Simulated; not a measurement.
Two members of one family (Series ZnX2), computed with an electronic-structure code in the gas phase. The two geometries come from different levels. Binding counts from free atoms in the multiplicity of their measured ground term, without zero-point energy. A dash marks a value that wasn't run or was left out as unsound. The structures are stationary points that may keep the symmetry of their start. Remarks come from the PBE and PBE0 runs and from stability tests at other levels; not every state was tested. HOMO above LUMO (over both spins in singlets and doublets, within one spin in higher multiplets; at PBE or PBE0), or a gap under 0.15 eV within one spin, warns that the state may not be the lowest or that an electron is smeared out.

First: Zn(OH)2 (singlet, charge 0, r2SCAN-D4/def2-TZVP geometry).

```tsv
atom	x (Å)	y (Å)	z (Å)
Zn1	-0.0350	0.1121	0.1244
O2	-1.5470	0.6169	-0.6254
H3	-2.0720	-0.1093	-0.9773
O4	1.4360	-0.2637	1.0162
H5	2.2179	-0.3561	0.4621
```

```json
{"level": "PBE-D4/def2-TZVP", "HOMO (eV)": "-6.76", "LUMO (eV)": "-1.94", "gap (eV)": "4.82", "vertical IE (eV)": "–", "vertical triplet (eV)": "–", "binding per atom (eV)": "3.15"}
{"level": "r2SCAN-D4/def2-TZVP", "HOMO (eV)": "-7.08", "LUMO (eV)": "-1.60", "gap (eV)": "5.49", "vertical IE (eV)": "10.50", "vertical triplet (eV)": "5.04", "binding per atom (eV)": "3.11"}
{"level": "B97M-V/def2-TZVP", "HOMO (eV)": "-7.14", "LUMO (eV)": "-1.85", "gap (eV)": "5.29", "vertical IE (eV)": "–", "vertical triplet (eV)": "–", "binding per atom (eV)": "3.04"}
{"level": "PBE0-D4/def2-SVP", "HOMO (eV)": "-7.77", "LUMO (eV)": "-0.67", "gap (eV)": "7.09", "vertical IE (eV)": "–", "vertical triplet (eV)": "–", "binding per atom (eV)": "2.99"}
{"level": "PBE0-D4/def2-TZVP", "HOMO (eV)": "-8.41", "LUMO (eV)": "-1.05", "gap (eV)": "7.36", "vertical IE (eV)": "10.79", "vertical triplet (eV)": "5.39", "binding per atom (eV)": "3.02"}
```

Metal–donor distances: 2 × O 1.76 Å. Remarks: gap within one spin near zero at PBE or PBE0 (+1 doublet), HOMO above LUMO (+1 doublet), gap within one spin near zero at PBE or PBE0 (triplet), HOMO above LUMO (triplet).

Second: Zn(CCH)2 (singlet, charge 0, r2SCAN-D4/def2-SVP geometry).

```xyz
7

Zn   -0.0005    0.0051   -0.0045
C     0.0495   -1.2176   -1.4052
C     0.0827   -2.0259   -2.3238
H     0.1115   -2.7358   -3.1319
C    -0.0489    1.2250    1.3989
C    -0.0837    2.0240    2.3254
H    -0.1105    2.7252    3.1411
```

Problem. Estimate the same table for the second.

Solution. 
```tsv
level	HOMO (eV)	LUMO (eV)	gap (eV)	vertical IE (eV)	vertical triplet (eV)	binding per atom (eV)
PBE-D4/def2-TZVP	-6.84	-1.99	4.85	9.60	4.60	4.56
r2SCAN-D4/def2-TZVP	-7.04	-1.76	5.29	9.63	4.54	4.42
B97M-V/def2-TZVP	-6.98	-1.82	5.16	–	–	4.36
PBE0-D4/def2-SVP	-7.84	-0.55	7.29	–	–	4.50
PBE0-D4/def2-TZVP	-8.00	-1.15	6.84	9.89	4.72	4.43
```

Metal–donor distances: 2 × C 1.86 Å.

Wall times: PBE0-D4/def2-SVP single point (2 runs, 5 to 7 atoms), 1 to 2.5 s each; B97M-V/def2-TZVP single point (2 runs, 5 to 7 atoms), 4.5 to 6 s each; PBE-D4/def2-TZVP single point (4 runs, 5 to 7 atoms), 1.4 to 14 s each; r2SCAN-D4/def2-SVP relaxation (7 atoms), 7 s; r2SCAN-D4/def2-TZVP single point (6 runs, 5 to 7 atoms), 2.9 to 39 s each; PBE0-D4/def2-TZVP single point (6 runs, 5 to 7 atoms), 2.2 to 17 s each; r2SCAN-D4/def2-TZVP relaxation (5 atoms), 33 s. They ran on 4 threads of Arm Neoverse V2 or Intel Xeon at 2.5 GHz. Launch command: `dft run in.yaml --threads 4 --pin off --events-out ev --progress --plain --max-ram 3916MiB`. This isn't a like-for-like benchmark. The hosts were shared, so the times are rough. The program was a development build.
